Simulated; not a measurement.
Isoelectronic series with 73 electrons, all held in the configuration [Xe] 4f14 5d5, which need not be the ground one along the series. Method: scalar-relativistic Kohn-Sham, r2SCAN, spin-unpolarised, spherical densities, finite nucleus; meta-GGA in the generalised Kohn-Sham scheme; Fermi nuclear charge, rms radius of each element as measured or else 0.836 A^(1/3) + 0.57 fm; computed with a radial shooting solver on a logarithmic mesh with Libxc functionals. Total energies (hartree) and mean radii <r> (bohr):

| ion | E (hartree) | 5d | 5p | 5s |
|---|---|---|---|---|
| Fm27+ | -34409.1172 | 0.6549 | 0.6027 | 0.5465 |
| Db32+ | -39007.6830 | 0.5917 | 0.5487 | 0.4951 |
| Ds37+ | -44032.4918 | 0.5400 | 0.5034 | 0.4508 |
| Mc42+ | -49535.3677 | 0.4968 | 0.4647 | 0.4119 |

Cost: 4 timed runs behind this needed 0.13 s of wall time each, on one thread (processor not recorded).
